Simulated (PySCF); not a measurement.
niobium atom (Nb), sextet (all electrons, no relativity).

The PySCF input:
```python
from pyscf import gto, scf, dft

mol = gto.M(
    atom='''
Nb    0.000000    0.000000    0.000000
''',
    basis='3-21g',
    charge=0,
    spin=5,
    verbose=4,
)

mf = dft.UKS(mol)
mf.xc = 'tpss'
mf.kernel()
```

Q: What number of basis functions does TPSS/3-21G give?

A: 36

Q: Give the total energy at the level TPSS/3-21G.

A: -3737.5010 Eh

These values belong to the state on which the SCF converged, which isn't shown to be the lowest.
